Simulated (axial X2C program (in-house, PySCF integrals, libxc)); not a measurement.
**MdO: the levels of the configuration f13 s0**

Computed with an in-house all-electron X2C program for linear molecules (integrals from PySCF): two-component X2C with atomic mean-field Coulomb and Gaunt terms, basis Md dyall-v3z, O dyall-av3z (cores contracted in-house). Orbitals come from Hartree–Fock averaged over the configuration Md f13 s0; CI then distributes these electrons over the f, s shells of Md.

R = 1.901 Å (near the minimum of the configuration average).

Active spinors (ω > 0):

| shell | ω | ε (eV) | character |
| --- | --- | --- | --- |
| f | 5/2 | -12.31 | 100% Md f |
| f | 3/2 | -12.10 | 99% Md f |
| f | 1/2 | -11.74 | 97% Md f |
| f | 7/2 | -10.01 | 100% Md f |
| f | 5/2 | -9.86 | 100% Md f |
| f | 3/2 | -9.58 | 98% Md f |
| f | 1/2 | -9.19 | 95% Md f |
| s | 1/2 | -0.38 | 69% Md s, 22% Md p, 4% O p |

Lowest levels of this model:

| Ω | energy (cm⁻¹) | g∥ | μ (D) | configuration |
| --- | --- | --- | --- | --- |
| 1/2 | 0 | 1.18 | -9.54 | 100% f13 |
| 3/2 | 325 | 3.50 | -9.35 | 100% f13 |
| 5/2 | 1646 | 5.76 | -9.22 | 100% f13 |
| 7/2 | 3030 | 8.00 | -9.14 | 100% f13 |
| 1/2 | 15604 | 0.83 | -9.33 | 100% f13 |
| 3/2 | 17034 | 2.50 | -9.24 | 100% f13 |

g∥ is the magnitude of 2⟨Lz + ge Sz⟩ for the +Ω component. μ is positive if the O end is positive.

Problem. From Ω and g∥ of the lowest level, whose 2⟨Lz + ge Sz⟩ is positive, find ⟨Sz⟩ and ⟨Lz⟩ (ge = 2.0023).

Solution. Ω = ⟨Lz⟩ + ⟨Sz⟩ = 1/2 and ⟨Lz⟩ + ge⟨Sz⟩ = 0.590, so ⟨Sz⟩ = 0.09 and ⟨Lz⟩ = 0.41.

Occupations of the active spinors in the lowest level by ω, shell by shell in order of energy: -7/2: 1.00; -5/2: 1.00 1.00; -3/2: 1.00 1.00; -1/2: 1.00 0.00 0.00; 1/2: 1.00 1.00 0.00; 3/2: 1.00 1.00; 5/2: 1.00 1.00; 7/2: 1.00. The leading determinant has weight 1.00 among 67.

This point took 4.4 s on 1 thread of Arm Neoverse V1, on a shared host.

There is no dynamic correlation: spin–orbit spacings and, for f shells, spacings inside one term are the most reliable numbers, splittings between terms come out too wide, and energies between configurations are not reliable, so the lowest level need not be the ground state of the molecule. At most 4 roots were kept for each Ω > 0 (twice that for Ω = 0) within 2.2 eV of the lowest, so higher up levels can be missing between those listed; levels with Ω > 0 are doubly degenerate and listed once, Ω = 0 levels singly. States that fill the shells left empty in the average are placed too high.
